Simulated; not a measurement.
The numbers below are computed, except where a source is named.
Question: Coherent X-ray form factor from a spherical all-electron density. Level of theory: non-relativistic Kohn-Sham, LB94 model potential, spin-polarised, spherical densities, point nucleus (a radial shooting solver on a logarithmic mesh with Libxc functionals).

sin(theta)/lambda (1/angstrom)  f0 (electrons)
0.05                                    76.789
0.1                                     76.161
0.15                                    75.137
0.2                                     73.748
0.25                                    72.034
0.3                                     70.046
0.4                                     65.463
0.5                                     60.441
0.6                                     55.383
0.8                                     46.262
1                                       39.150
1.25                                    32.605
1.5                                     27.505
2                                       19.679

The species is in the configuration that NIST lists as its ground one. Which atom or ion scatters so?

Answer: The nobelium ion No25+, [Xe] 4f14 5d9. Extrapolating in s^2 from the first two rows gives f0(0) = 77.0, near the electron count 77; among species with that count, the fall with angle is slower the higher Z, and the table is that of Z = 102; from so few rows the species is fixed only to a neighbour or two.

Run time: the calculation behind this took 0.22 s of wall time on one thread (processor not recorded).
